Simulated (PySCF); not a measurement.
C5H10FN.
Structure used (GFN2-xTB), in Å, numbered top down from 1:
```
atom  x, y, z in Å
F1    -1.8488   -0.3772    1.0873
C2    -1.3509   -0.2641   -0.2033
C3    -0.2217   -1.2728   -0.3961
C4     0.9902   -0.8886    0.4529
C5     1.3949    0.5585    0.1526
N6     0.3133    1.4989    0.3821
C7    -0.8527    1.1733   -0.4119
H8    -2.1979   -0.4834   -0.8660
H9    -0.5762   -2.2696   -0.1263
H10    0.0486   -1.2783   -1.4537
H11    0.7302   -0.9771    1.5106
H12    1.8199   -1.5658    0.2471
H13    2.2407    0.8561    0.7760
H14    1.6927    0.6502   -0.8969
H15    0.0567    1.4794    1.3659
H16   -1.6504    1.8763   -0.1615
H17   -0.5957    1.2960   -1.4686
```

Computed geometry: GFN2-xTB, gas phase.

Take the most abundant isotopes and a rigid rotor. The values belong to one conformer with, in the numbering `[F:1][C@@H:2]1[CH2:3][CH2:4][CH2:5][NH:6][CH2:7]1`, F1–C2–C3–C4 -68°, C2–C3–C4–C5 -54°, C3–C4–C5–N6 57°, C4–C5–N6–C7 -58°.

Task: Give the principal moments of inertia and the rotational constants in GHz.

Result: Ia = 136.56, Ib = 186.91, Ic = 248.17 u·Å²; 505379 MHz·u·Å²/I gives 3701, 2704 and 2036 MHz, that is A = 3.7008, B = 2.7039, C = 2.0364 GHz.

Task: What kind of rotor is it?

Result: An asymmetric top. Ray's parameter κ = (2B − A − C)/(A − C) = -0.198; −1 is the prolate and +1 the oblate limit.

Task: Is it planar, by Δ = Ic − Ia − Ib?

Result: Not planar: Δ = Ic − Ia − Ib = -75.30 u·Å². For a rigid frame Δ = −2 Σ m c², so Σ m c² = 37.65 u·Å² lies off the ab plane: 12.30 from hydrogen and 25.35 from heavier atoms. The atom farthest from that plane is 1.65 Å away.

Task: Estimate the classical rotational partition function at 25 K, 100 K and 500 K.

Result: Point group C1, symmetry number σ = 1; q = (√π/σ)·√((kT/h)³/(ABC)), k/h = 20836.6 MHz/K: 4670 at 25 K, 37300 at 100 K, 418000 at 500 K.

GFN2-xTB frequencies: not computed here. Constants of a rigid frame at the computed geometry: no zero-point averaging, no centrifugal distortion.

Time and hardware: the B3LYP/pcJ-1 indirect spin-spin coupling run behind this (17 atoms in its input) took 83 s of wall time on one thread of Arm Neoverse V2, with a peak memory of 1.1 GiB. The host was shared with other jobs, which can slow a run.
